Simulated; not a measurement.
Values are calculated unless marked as measured or tabulated.
Fl, 114 electrons, occupied as [Rn] 5f14 6d10 7s2 7p2 (a chosen configuration; the ground configuration is not known). Code: a radial shooting solver on a logarithmic mesh with Libxc functionals. Model: scalar-relativistic Kohn-Sham, r2SCAN, spin-polarised, spherical densities, finite nucleus; open shells are filled with parallel spins first (spin-orbit coupling, left out, can overturn this in heavy ions); meta-GGA in the generalised Kohn-Sham scheme; Fermi nuclear charge, rms radius 6.1 fm (estimated from 0.836 A^(1/3) + 0.57 fm). Some entries of the table are withheld. Estimate them.

orbital  occ.  eigenvalue (eV)  <r> (bohr)
1s up       1        -202026.6    0.009467
1s down     1        -202026.6    0.009467
2s down     1        -41550.81     0.03978
2s up       1        -41550.81     0.03978
2p up       3        -30792.38     0.04059
2p down     3        -30792.38     0.04059
3s up       1        -11208.34      0.1041
3s down     1        -11208.33      0.1041
3p up       3        -8340.554      0.1145
3p down     3        -8340.549      0.1145
3d up       5        -6661.229      0.1060
3d down     5        -6661.225      0.1060
4s up       1        -3242.274      0.2221
4s down     1        -3242.265      0.2221
4p up       3        -2313.885      0.2507
4p down     3        -2313.877      0.2507
4d up       5        -1672.911      0.2593
4d down     5        -1672.903      0.2593
4f up       7        -1087.786      0.2458
4f down     7        -1087.778      0.2458
5s up       1        -858.5605      0.4385
5s down     1        -858.5344      0.4385
5p up       3        -550.5574      0.5088
5p down     3        -550.5392      0.5088
5d up       5        -315.0131      0.5720
5d down     5        -314.9911      0.5719
6s up       1        -164.4352      0.8859
6s down     1        -164.3665      0.8862
5f up       7         -99.8115      0.6724
5f down     7         -99.7786      0.6724
6p up       3              (1)       1.109
6p down     3              (2)       1.109
6d up       5         -17.6606         (3)
6d down     5         -17.4800         (4)
7s up       1         -16.3184       2.205
7s down     1         -15.3332       2.130
7p up       2          -3.8591       3.502

Answer. 
(1) 6p up eigenvalue (eV): -79.1584
(2) 6p down eigenvalue (eV): -79.1575
(3) 6d up <r> (bohr): 1.554
(4) 6d down <r> (bohr): 1.532

Cost: the calculation behind this took 0.28 s of wall time on one thread (processor not recorded).
